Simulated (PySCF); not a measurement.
Molecule: SMILES [BH3-][AsH3+], AsBH$_{6}$.

Geometry:
```
atom   x (Å)   y (Å)   z (Å)
  B1  -1.186  -0.127   0.017
 As2   0.849   0.098  -0.021
  H3  -1.534   0.675   0.867
  H4  -1.315  -1.301   0.323
  H5  -1.508   0.150  -1.126
  H6   1.430   1.442  -0.390
  H7   1.651  -0.766  -0.964
  H8   1.632  -0.152   1.245
```

Geometry PBE0-D3(BJ)/def2-SVP throughout; GIAO in PySCF 2.14.0 with density-fitted response routines, gas phase, one conformer, non-relativistic; equivalent atoms averaged; functional PBE0.

Task: How do the absolute shieldings σ depend on the basis set? (ppm; last column core-seconds on shared hosts with different chips, so compare them loosely)

Result: 
```tsv
basis set	functions	B1	As2	H6/H7/H8	H3/H4/H5	core-s
STO-3G	29	164.9	2473.1	30.47	32.29	2.5
pcSseg-0	46	147.1	1842.0	29.06	30.66	1.5
6-31G	48	153.7	1888.9	28.75	30.68	4.6
6-31G*	58	151.5	1755.6	27.84	30.37	4.8
cc-pVDZ	71	152.9	1786.7	27.20	29.83	6.6
def2-SVP	76	152.3	1738.9	27.22	29.93	5.8
pcSseg-1	88	145.2	1622.9	27.14	29.85	4.1
aug-cc-pVDZ	113	150.2	1757.7	27.15	29.90	4.3
def2-TZVP	115	146.6	1648.9	27.23	30.03	10
cc-pVTZ	157	146.6	1692.4	27.14	29.92	6.8
pcSseg-2	183	143.2	1619.5	27.14	29.86	9.3
```

Task: Which nucleus moves most, in ppm?

Result: As2 (arsenic bonded to B, 3 H): from 1619.5 ppm with pcSseg-2 to 2473.1 ppm with STO-3G. The smallest spread is 2.45 ppm, at H3/H4/H5.

Task: Taking the largest basis, pcSseg-2 (183 functions), as the yardstick, rank the others by their worst heavy-atom deviation.

Result: pcSseg-1 3.3 ppm (88 functions), def2-TZVP 29.4 ppm (115 functions), cc-pVTZ 72.8 ppm (157 functions), def2-SVP 119.3 ppm (76 functions), 6-31G* 136.1 ppm (58 functions), aug-cc-pVDZ 138.1 ppm (113 functions), cc-pVDZ 167.1 ppm (71 functions), pcSseg-0 222.5 ppm (46 functions), 6-31G 269.4 ppm (48 functions), STO-3G 853.5 ppm (29 functions).

Relativistic effects, spin–orbit coupling among them, are left out; they matter for As and for the light atoms bonded to it.

A small basis that lands close on one nucleus may do so by chance; judge by the trend and by all nuclei.

Hardware used for the timed runs behind this: one thread of Arm Neoverse N1 or Arm Neoverse V2 (where recorded). Some machines were shared with other jobs.
